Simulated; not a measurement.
Cu(tn)(CN)2 (C₅H₁₀CuN₄). Charge 0, multiplicity 2. Geometry PBE-D4/def2-SVP; atoms count from 1.

```xyz
20

Cu    1.077   -0.802    0.856
N    -0.911   -0.174    1.217
C    -1.793    0.053    0.057
C    -1.235    1.102   -0.905
C     0.073    0.729   -1.606
N     1.217    0.669   -0.677
H    -1.263   -0.919    1.836
H    -0.852    0.664    1.814
H    -1.904   -0.917   -0.472
H    -2.814    0.358    0.380
H    -2.001    1.291   -1.685
H    -1.111    2.073   -0.373
H     0.264    1.451   -2.432
H    -0.020   -0.274   -2.075
H     1.429    1.602   -0.294
H     2.067    0.337   -1.158
C     2.466   -1.767   -0.091
N     3.304   -2.142   -0.832
C     1.106   -1.484    2.669
N     0.903   -1.851    3.771
```

**Question.** Estimate the Mulliken populations from the PBE0/def2-TZVP orbitals of the program.

**Answer.** 
```
atom  charge (e)  spin (α − β)  d electrons
 Cu1        0.19          0.56         9.43
  N2       -0.39          0.06            –
  C3       -0.13          0.00            –
  C4       -0.27          0.00            –
  C5       -0.10          0.00            –
  N6       -0.41          0.06            –
  H7        0.29          0.00            –
  H8        0.26          0.00            –
  H9        0.14          0.00            –
 H10        0.14          0.01            –
 H11        0.14          0.00            –
 H12        0.12          0.00            –
 H13        0.14          0.00            –
 H14        0.15          0.00            –
 H15        0.25          0.00            –
 H16        0.29          0.00            –
 C17       -0.33          0.17            –
 N18       -0.09         -0.02            –
 C19       -0.32          0.18            –
 N20       -0.08         -0.02            –
```
Mulliken values depend strongly on the basis.

**Question.** Where does the spin sit?

**Answer.** Summed by element: Cu 0.56, N 0.08, C 0.35, H 0.01, of 1 unpaired in all. Largest on single atoms: Cu1 0.56, C19 0.18, C17 0.17.

**Question.** And the Mayer bond orders between heavy atoms (over 0.3)?

**Answer.** Cu1–N2 0.42 (2.12 Å); Cu1–N6 0.43 (2.13 Å); Cu1–C17 0.78 (1.94 Å); Cu1–C19 0.79 (1.94 Å); N2–C3 0.94 (1.47 Å); C3–C4 1.01 (1.53 Å); C4–C5 1.00 (1.53 Å); C5–N6 0.93 (1.47 Å); C17–N18 2.90 (1.18 Å); C19–N20 2.93 (1.18 Å).
